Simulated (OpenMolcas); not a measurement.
**Pa3+: moving or changing the point charges**

Pa3+ among 8 point charges of -0.5 e arranged as a square antiprism (D4d), 2.48 Å from the ion, with a polar angle of 51.0° against the regular 57.3°.
```
   1.7805    0.7375    1.5608  -0.50
  -0.7375    1.7805    1.5608  -0.50
  -1.7805   -0.7375    1.5608  -0.50
   0.7375   -1.7805    1.5608  -0.50
   1.7805   -0.7375   -1.5608  -0.50
   0.7375    1.7805   -1.5608  -0.50
  -1.7805    0.7375   -1.5608  -0.50
  -0.7375   -1.7805   -1.5608  -0.50
```

```
Program             : OpenMolcas
Method              : CASSCF
Basis               : ANO-RCC-VDZP [8s7p5d3f1g]
Scalar Hamiltonian  : DKH2, point nucleus
Active space        : 2 electrons in 7 orbitals (5f)
State averaging     : 2S+1 = 3 even, 21 roots; 2S+1 = 1 even, 28 roots kept (CI in the orbitals of an earlier block)
Spin-orbit coupling : RASSI with atomic mean-field integrals over the reference wave functions
```

Runs around this geometry, states. Energies in cm-1 above the lowest state or level, χT in cm3 K/mol.

| R (Å) | q (e) | Ground state | First state of that spin | First gap with spin-orbit (degeneracies) | Width of lowest J | χT at 300 K |
| --- | --- | --- | --- | --- | --- | --- |
| 2.48 | -0.25 | 2S+1 = 3 | 119.8 | 62.0 (2, 1) | 406 | 1.651 |
| 2.48 | -0.5 | 2S+1 = 3 | 0.6 | 131.9 (2, 1) | 816 | 1.572 |
| 2.59 | -0.5 | 2S+1 = 3 | 189.6 | 86.0 (2, 1) | 686 | 1.604 |
| 2.93 | -0.5 | 2S+1 = 3 | 73.2 | 8.8 (2, 1) | 421 | 1.653 |

Taking the width of the lowest J multiplet as R^-n, n = -ln(421 / 816) / ln(2.93 / 2.48) = 4.0 between the shortest and longest distance.

Scaling the charges by -0.25 / -0.5 = 0.50 scales the width of the lowest J multiplet by 406 / 816 = 0.50; with fixed orbitals a first-order splitting would follow the charge.

This is an electrostatic model: the charges have no orbitals. An unlabelled pair can be two single states that coincide in this model. A group larger than the point group allows holds several states that coincide in this model. No measured value stands beside these numbers.

A state without a sure symmetry label is named by its multiplicity alone.

Time and hardware: 4 timed runs behind this took 9.8 to 15 s of wall time each, on one thread of Intel Xeon Platinum 8488C (Sapphire Rapids), where recorded. Launch command of the longest: `OMP_NUM_THREADS=1 MOLCAS_MEM=2252 MOLCAS_PROJECT=a pymolcas a.inp > a.log`. Some hosts were shared with other jobs.
